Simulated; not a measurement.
`N#C[O][InH][F]` + HI → `[F][InH][I]` + `N#CO` at 500 K and 1 bar (ligand exchange at the In–O bond).

Gas-phase electronic energies from the program, PBE0-D4/def2-TZVP geometries. CBS: MP2 limit from def2 TZ/QZ plus the TZ coupled-cluster correction, frozen cores. This one scheme is used for every species. def2 core potentials past Kr. For I, In outer-core shells are correlated without core-valence functions, which leaves a few kJ/mol of doubt a bond. Each species was taken in one conformer, which may not be the lowest.

```
         species  CCSD(T)/CBS energy (Eh)  H − E (kJ/mol)  S (J/(mol·K))
`N#C[O][InH][F]`               -458.13560            92.2          402.6
              HI               -298.03592            28.6          221.6
   `[F][InH][I]`               -587.72167            50.9          363.3
          `N#CO`               -168.48100            78.6          266.9
```

H − E and S are ideal-gas, rigid-rotor, harmonic terms from PBE0-D4/def2-TZVP, for one conformer and one mirror image of each species. 1 Eh = 2625.50 kJ/mol, R = 8.31446 J/(mol·K).

**Question.** By hand: ΔE, ΔH, ΔS and ΔG.

**Answer.** ΔE = (-587.72167) + (-168.48100) − (-458.13560) − (-298.03592) = -0.03115 Eh = -81.8 kJ/mol. Δ(H − E) = 50.9 + 78.6 − 92.2 − 28.6 = 8.7, so ΔH = -73.1 kJ/mol. ΔS = 363.3 + 266.9 − 402.6 − 221.6 = 6.0 J/(mol·K). ΔG = -73.1 − 500 × (6.0)/1000 = -76.1 kJ/mol.

**Question.** By hand: the equilibrium constant, and the temperature at which ΔG would vanish if ΔH and ΔS stayed fixed.

**Answer.** log₁₀ K = −ΔG/(RT ln 10) = 7.9. ΔH and −TΔS have one sign here, so there is no such temperature.

The number of gas molecules stays the same, so ΔS is small and ΔH decides. A doubt of 5 kJ/mol in ΔE shifts log₁₀ K by 0.5 here. Other conformers and mirror images would add mixing entropy, several J/(mol·K) or more a flexible species. Modes under 60 cm⁻¹, often nearly free rotors, make the harmonic entropy too high. These are equilibria of isolated gas molecules and say nothing of rates. Largest T1 diagnostic: 0.017 (customary marks: 0.02 for closed shells, 0.045 for open ones).

ΔS is within the doubt of such terms, so its sign, and with it that verdict, could turn.

Wall-clock times of runs on species here (2 to 6 atoms): PBE0-D4/def2-TZVP relaxation (4 runs), 2 to 42 s each; PBE0-D4/def2-TZVP vibrational analysis (4 runs), 3.6 s to 2.2 min each. They ran on 2 threads of AMD EPYC 7R13 or Arm Neoverse V1 (where recorded). Some hosts were shared with other jobs. The program was a development build.
